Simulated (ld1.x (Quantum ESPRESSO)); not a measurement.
Ti (Z = 22): PAW pseudisation with LDA (PZ), scalar-relativistic reference atom.

* Element: titanium (Ti)
* Generator: ld1.x (Quantum ESPRESSO) 7.5
* Type: PAW
* Functional: LDA (PZ)
* Relativity: scalar-relativistic
* Frozen core: [Ne] 3s2
* Valence charge: 10
* Reference configuration: 3p6 3d2.5 4s1.5 4p0
* Partial waves: 4s (bound): rcut 1.95, rcutus 2.60 bohr; 4s channel at 0.05 Ry: rcut 1.95, rcutus 2.60 bohr; 3p (bound): rcut 1.80, rcutus 2.35 bohr; 4p (bound, empty): rcut 1.80, rcutus 2.35 bohr; 3d (bound): rcut 1.80, rcutus 2.15 bohr; 3d channel at 1.05 Ry: rcut 1.80, rcutus 2.15 bohr
* Local potential: all-electron potential smoothed inside 1.90 bohr (lloc = -1)
* Core correction: Bessel-smoothed model core, default radius (core density twice the valence density)
* Augmentation charge: BESSEL, radius 1.40 bohr

All-electron outer shells of the reference configuration (LDA (PZ), scalar-relativistic, ld1.x):

| shell | level (eV) | outermost node (bohr) | outermost maximum (bohr) |
| --- | --- | --- | --- |
| 2p | -441.82 | – | 0.22 |
| 3s | -60.36 | 0.40 | 0.87 |
| 3p | -36.97 | 0.37 | 0.90 |
| 4s | -4.19 | 1.25 | 2.96 |
| 3d | -3.08 | – | 1.00 |
| 4p | -1.33 | 1.40 | 3.99 |

**Question.** Does the generator finish with these settings?

**Answer.** No. ld1.x (Quantum ESPRESSO) 7.5 stopped with "run_pseudo: Errors in PS-KS equation": the pseudo-atom solver did not find the valence states with the expected number of nodes, which is the usual sign of a ghost state. Before that it printed "Warning: n=1, l=0 expected 0 nodes, found 1".

The calculation behind this lasted 0.68 s of wall time on one thread (processor not recorded).
